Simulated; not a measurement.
Values are calculated unless marked as measured or tabulated.
Q: Isoelectronic series with 14 electrons, each ion in its NIST ground configuration. Code: a radial shooting solver on a logarithmic mesh with Libxc functionals. Model: scalar-relativistic Kohn-Sham, r2SCAN, spin-polarised, spherical densities, finite nucleus; open shells are filled with parallel spins first (spin-orbit coupling, left out, can overturn this in heavy ions); meta-GGA in the generalised Kohn-Sham scheme; Fermi nuclear charge, rms radius of each element as measured or else 0.836 A^(1/3) + 0.57 fm. Total energies (hartree) and orbital eigenvalues (eV) (* marks an orbital that is empty in some or all of the ions):

ion,configuration,E (hartree),3d down*,3d up*,3p down*,3p up,3s down
W60+,[Ne] 3s2 3p2,-12050.0611,-5878.903,-5907.505,-6260.864,-6296.934,-6701.456
Au65+,[Ne] 3s2 3p2,-13952.0350,-6876.185,-6907.186,-7330.542,-7369.592,-7891.974
Po70+,[Ne] 3s2 3p2,-16033.7115,-7953.895,-7987.376,-8493.866,-8535.967,-9209.129
Ac75+,[Ne] 3s2 3p2,-18309.7682,-9112.804,-9148.869,-9753.741,-9798.988,-10664.72
Es85+,[Ne] 3s2 3p2,-23520.5738,-11677.54,-11719.24,-12576.21,-12628.18,-14052.99
Rf90+,[Ne] 3s2 3p2,-26504.6087,-13085.15,-13130.00,-14146.13,-14201.78,-16026.65
Mt95+,[Ne] 3s2 3p2,-29785.7027,-14577.48,-14625.82,-15827.26,-15886.92,-18224.02

Estimate the row of Pu80+ ([Ne] 3s2 3p2).

A: E (hartree) -20797.3559; 3d down* -10353.74; 3d up* -10392.53; 3p down* -11113.37; 3p up -11161.89; 3s down -12272.92.

Timing: 8 timed runs behind this needed 0.07 to 0.08 s of wall time each (median 0.08 s), on one thread (processor not recorded).
